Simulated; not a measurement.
Reactions of CH6BClOSi (`COB([SiH3])Cl`).

Program: an electronic-structure code. Geometries: PBE0-D4/def2-TZVP. ΔE: electronic, gas phase. CCSD(T)/CBS is the MP2 limit (def2-TZVPP, def2-QZVPP) plus CCSD(T) − MP2 in def2-TZVPP, frozen cores. This one scheme is used for every species, atoms too. DFT in def2-TZVPP. B3LYP here is the variant with VWN-RPA as its local correlation; programs differ in this. No spin–orbit coupling; open shells (•) take unrestricted orbitals. Spin–orbit coupling would lower the free atoms: a little for B, C, Cl, O, Si. def2 core potentials past Kr. For I outer-core shells are correlated without core-valence functions, so the limit isn't a true one: a few kJ/mol of doubt a bond, and 10 to 20 or more in all where bonds break to atoms. One conformer a species, not always the lowest.

| reaction | B2PLYP (eV) | B3LYP-D4 (eV) | r2SCAN-D4 (eV) |
| --- | --- | --- | --- |
| `COB([SiH3])Cl` → `[SiH3]BCl` + `C=O` | 2.57 | 2.62 | 2.76 |
| `COB([SiH3])Cl` → `C[SiH2]B(O)Cl` | -0.85 | -0.82 | -0.90 |
| `COB([SiH3])Cl` + H₂ → `COB[SiH3]` + HCl | 0.78 | 0.82 | 0.90 |
| `COB([SiH3])Cl` + NH₃ → `COB(N)[SiH3]` + HCl | -0.12 | -0.15 | -0.12 |
| `COB([SiH3])Cl` → `COBCl` + `[SiH2]` | 2.21 | 2.25 | 2.52 |
| `COB([SiH3])Cl` + HI → `COB([SiH3])I` + HCl | 0.32 | 0.31 | 0.30 |
| `COB([SiH3])Cl` + `C=C=C(O)Cl` → `C=C=C(Cl)O[SiH3]` + `COBCl` | -1.08 | -1.04 | -0.97 |
| `COB([SiH3])Cl` + H₂O → `OB([SiH3])Cl` + CH₃OH | 0.05 | 0.07 | 0.05 |
| `COB([SiH3])Cl` → B• + C• + Cl• + 6 H• + O• + Si• | 40.36 | 40.79 | 41.04 |
| `COB([SiH3])Cl` + H₂ → `[SiH3]BCl` + CH₃OH | 1.36 | 1.42 | 1.45 |

Problem. Give the CCSD(T)/CBS values in the same order. (Estimate.)

Solution. Computed: 2.67, -0.90, 0.82, -0.11, 2.29, 0.23, -1.03, 0.10, 40.76, 1.37 eV.

Largest T1 diagnostic: 0.015, for `C=O`.

Wall times of runs on species here (2 to 13 atoms): PBE0-D4/def2-TZVPP single point (18 runs), 0.05 to 4 s each on 2 to 4 threads; CCSD(T)/def2-TZVPP single point (18 runs), 0.1 s to 6.7 min each on 2 to 4 threads, plus one NVIDIA H100 GPU for one of the runs. They ran on various AMD EPYC, Arm Neoverse and Intel Xeon processors (where recorded). Some hosts and some GPUs were shared with other jobs. The program was a development build.
